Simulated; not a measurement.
C2H4AlO, SMILES `C=[CH][Al-][OH]` (lower singlet) (charge -1, multiplicity 1). This singlet lies 1.19 eV below the relaxed triplet at the level frozen-core SC-NEVPT2@CASSCF(2e,2o)/aug-cc-pVTZ.

Z-matrix (Å, degrees):
```
C
C 1 1.3371
H 2 1.0928 1 120.46
H 2 1.0938 3 114.97 1 179.99
H 1 1.1033 2 114.45 3 -179.99
Al 1 2.0680 5 122.69 2 -179.98
O 6 1.7869 1 99.17 5 -0.09
H 7 0.9608 6 114.20 1 0.01
```
Charge -1, spin multiplicity 1.

The restricted HF start is unstable towards unrestricted orbitals.

### Question
Give the natural occupations of the active orbitals, the CASSCF energy and the corrected energy for frozen-core SC-NEVPT2@CASSCF(2e,2o)/aug-cc-pVTZ // PBE0-D3(BJ)/def2-TZVPD.

### Answer

```
Quantity                   Result
-------------------  ------------
natural occupations    1.92, 0.08
CASSCF energy        -394.9485 Ha
corrected energy     -395.5938 Ha
```
